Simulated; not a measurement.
Program: an electronic-structure code.

Input file:

```yaml
crystal:
  periodic: [false, false, false]
  atoms:
    - { symbol: Si, position_ang: [-1.317334, 0.520655, 0.066414] }
    - { symbol: "N", position_ang: [-0.334042, -0.790574, 0.674458] }
    - { symbol: H, position_ang: [-1.283447, 0.445689, -1.423002] }
    - { symbol: H, position_ang: [-2.753629, 0.508169, 0.499732] }
    - { symbol: H, position_ang: [-0.70488, 1.792414, 0.548749] }
    - { symbol: H, position_ang: [1.62083, -0.520947, -0.15541] }
    - { symbol: Se, position_ang: [2.958878, -0.310531, -0.775152] }
    - { symbol: H, position_ang: [-0.131119, -0.814774, 1.671674] }
    - { symbol: H, position_ang: [-0.538726, -1.73311, 0.348874] }
    - { symbol: H, position_ang: [2.483369, 0.903009, -1.456337] }
basis:
  gaussian: { orbitals: def2-SVP }
hamiltonian:
  xc: r2scan
  dispersion: d4
neb:
  order_check: false
  images: 5
  f_tol: 0.05
  max_iterations: 8
  initial_path: linear
  final_atoms:
    - { symbol: Si, position_ang: [-0.64737232, 0.88410239, -0.78646857] }
    - { symbol: "N", position_ang: [0.25249378, -1.551665, 1.6689751] }
    - { symbol: H, position_ang: [-1.17653002, 1.98266429, -1.64634106] }
    - { symbol: H, position_ang: [-1.6039942, -0.25607201, -0.79085971] }
    - { symbol: H, position_ang: [-0.46491088, 1.41188067, 0.59619214] }
    - { symbol: H, position_ang: [0.98136431, -1.23090206, 1.02860834] }
    - { symbol: Se, position_ang: [1.29664841, 0.04460164, -1.66110762] }
    - { symbol: H, position_ang: [-0.12911278, -0.70955951, 2.10049211] }
    - { symbol: H, position_ang: [-0.49141573, -1.92024266, 1.07479245] }
    - { symbol: H, position_ang: [1.98272944, 1.34519225, -1.58428318] }
  n_images: 5
```

Command:

```bash
$ dft run input.yaml --threads 2 --pin off --max-ram 3072MiB --backend cpu --events-out ev --progress --plain --runs-dir out
```

Problem. Does this input run?

Solution. The program refused the input.

```
Error: YAML parse error: error: line 36 column 3: unknown field `n_images`, expected one of images, spring, climbing, order_check, relax_end_points, f_tol, exx_force_gate, max_iterations, max_displacement, density_extrapolation, optimiser, initial_path, freeze_fraction, magnetization_jump, magnetization_bend, levels_near_fermi, parallel_images, constraints, final_atoms
  --> <input>:36:3
   |
34 |     - { symbol: H, position_ang: [-0.49141573, -1.92024266, 1.07479…
35 |     - { symbol: H, position_ang: [1.98272944, 1.34519225, -1.584283…
36 |   n_images: 5
   |   ^ unknown field `n_images`, expected one of images, spring, climbing, order_check, relax_end_points, f_tol, exx_force_gate, max_iterations, max_displacement, density_extrapolation, optimiser, initial_path, freeze_fraction, magnetization_jump, magnetization_bend, levels_near_fermi, parallel_images, constraints, final_atoms
```

Cost: the r2SCAN-D4/def2-SVP path search behind this (10 atoms in its input) lasted 0.03 s of wall time on 2 threads of Intel Xeon 6975P-C (Granite Rapids). The host was shared, so the time is rough. The program was a development build.
